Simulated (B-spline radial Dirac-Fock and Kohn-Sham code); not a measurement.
# Energy-loss ionisation edge O1 (5s) of Lr

System: the free lawrencium atom, configuration [Rn] 5f14 7s2 7p1. Calculated with an atomic code on a B-spline grid, using the first Born approximation with generalised oscillator strengths from a Dirac-Hartree-Slater potential (longitudinal and transverse terms; continuum final states only, so no white lines or fine structure). The edge is taken at 511.3 eV (orbital energy of the model).

The run's input, task.json:

```json
{"items": [{
  "Z": 103,
  "q": 0,
  "cfg": [[1, 0, 2], [2, 0, 2], [2, 1, 6], [3, 0, 2], [3, 1, 6], [3, 2, 10], [4, 0, 2], [4, 1, 6], [4, 2, 10], [4, 3, 14], [5, 0, 2], [5, 1, 6], [5, 2, 10], [5, 3, 14], [6, 0, 2], [6, 1, 6], [7, 0, 2], [7, 1, 1]],
  "A": 266,
  "rrms": 5.9465,
  "do": "eels",
  "beams": [[60, 5], [60, 10], [60, 20], [60, 50], [80, 5], [80, 100], [100, 10], [100, 20], [100, 50], [120, 100], [200, 5], [200, 100], [300, 5], [300, 50]]
}]}
```

Run with: `python xray2_run.py task.json out`

Partial cross sections σ(β, Δ) in barn, integrated over a window Δ above the edge and up to the collection semi-angle β, for parallel illumination:

```
E₀ (kV)  β (mrad)  Δ = 25 eV  Δ = 50 eV  Δ = 100 eV  Δ = 200 eV  Δ = 300 eV
     60         5       17.6       32.5        55.7        85.7         103
     60        10          ?          ?           ?           ?           ?
     60        20       74.4        139         243         388         483
     60        50        181        341         594         931        1130
     80         5       19.9       37.0        63.8        99.2         121
     80       100        291        576        1090        1950        2460
    100        10       40.5       75.8         133         213         265
    100        20       68.4        128         224         359         448
    100        50        172        329         584         935        1130
    120       100        221        441         842        1540        1990
    200         5       24.4       45.8        80.5         129         161
    200       100        162        322         616        1130        1470
    300         5       25.8       48.6        85.8         139         175
    300        50        131        260         493         885        1130
```

Q: Give the row for 60 kV and 10 mrad.

A: 40.3 b for 25 eV, 75.1 b for 50 eV, 131 b for 100 eV, 206 b for 200 eV, 253 b for 300 eV.
